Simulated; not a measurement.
Ideal-gas functions of CH$_{3}$F$_{2}$GaSe, SMILES `C[Se][Ga]([F])[F]` at 400 K and 1 bar, from a frequency run at PBE0-D4/def2-TZVP.

Molar mass 201.71 g/mol, point group C1 (symmetry number 1), electronic degeneracy 1, moments of inertia 129.714, 390.214, 516.684 u Å². Harmonic wavenumbers (cm⁻¹, unscaled): 16, 73, 86, 165, 169, 189, 310, 599, 679, 710, 923, 937, 1315, 1461, 1466, 3092, 3192, 3206.

Use S(trans) = R[1.5 ln M + 2.5 ln T − 1.1517]; rotational temperatures θ = 24.2544 K / I; S(rot) = R[ln(√π/σ · √(T³/θAθBθC)) + 1.5]; for each mode x = 1.438777 ν̃/T, S = R[x/(eˣ − 1) − ln(1 − e⁻ˣ)] and H = RT x/(eˣ − 1); 1 cm⁻¹ = 0.0119627 kJ/mol; R = 8.31446 J/(mol·K).

Question: By hand: the entropy, in J/(mol·K).

Answer: Translation 181.1. Rotation: θ = 0.187, 0.0622, 0.0469 K, giving 123.2. Vibration, mode by mode: 32.05, 19.46, 18.10, 12.77, 12.58, 11.68, 7.83, 3.37, 2.69, 2.46, 1.34, 1.29, 0.42, 0.27, 0.27, 0.00, 0.00, 0.00, in all 126.6. Electronic 0.0. Sum 430.9 J/(mol·K).

Question: By hand: H − E and G − E in kJ/mol, counted from the electronic energy.

Answer: Zero-point energy ½ × 18588 × 0.0119627 = 111.2; thermal vibration 21.5; translation, rotation and pV give 4 RT = 13.3. H − E = 146.0 kJ/mol, and G − E = 146.0 − 400 × 430.9/1000 = -26.4 kJ/mol.

Vibration gives 29 % of the entropy, 69.6 J/(mol·K) of it from the modes under 150 cm⁻¹: soft modes count most, and the harmonic formula is weakest for them. The sum counts one conformer and one mirror image; others add a mixing term.

Wall times of runs on this molecule (8 atoms): PBE0-D4/def2-TZVP relaxation, 43 s; PBE0-D4/def2-TZVP vibrational analysis, 3 min. They ran on 4 threads of Arm Neoverse V1. The hosts were shared, so the times are rough. The program was a development build.
